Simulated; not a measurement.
Charge is removed step by step from the 7s up level of Hs2+, starting from [Rn] 5f14 6d5 7s(up 1, down 0). All-electron calculation, scalar-relativistic Kohn-Sham, PBE, spin-polarised, spherical densities, finite nucleus; open shells are filled with parallel spins first (spin-orbit coupling, left out, can overturn this in heavy ions); Fermi nuclear charge, rms radius 5.97 fm (estimated from 0.836 A^(1/3) + 0.57 fm). Program: a radial shooting solver on a logarithmic mesh with Libxc functionals.

removed (e)  E - E(0) (eV)  eigenvalue (eV)  E minus straight line (eV)
0                    0.000          -25.000                       0.000
0.1                  2.540          -25.837                      -0.381
0.2                  5.164          -26.677                      -0.679
0.3                  7.873          -27.521                      -0.892
0.4                 10.665          -28.368                      -1.021
0.5                 13.543          -29.219                      -1.065
0.6                 16.506          -30.074                      -1.024
0.7                 19.555          -30.932                      -0.897
0.8                 22.689          -31.793                      -0.684
0.9                 25.909          -32.657                      -0.386
1                   29.217          -33.525                       0.000

Removing the whole electron costs 29.217 eV by Delta-SCF, against 25.000 eV from minus the eigenvalue at the starting occupation. Slater's transition state (half an electron removed) gives 29.219 eV. Integrating minus the eigenvalue over the occupation (Janak's theorem) gives 29.234 eV. In this scalar-relativistic scheme the density is built from large components alone, so the theorem holds only approximately. The mean slope of the eigenvalue, de/dn, is 8.52 eV per electron.

Cost: 11 timed runs behind this needed 0.46 to 0.47 s of wall time each (median 0.46 s), on one thread (processor not recorded).
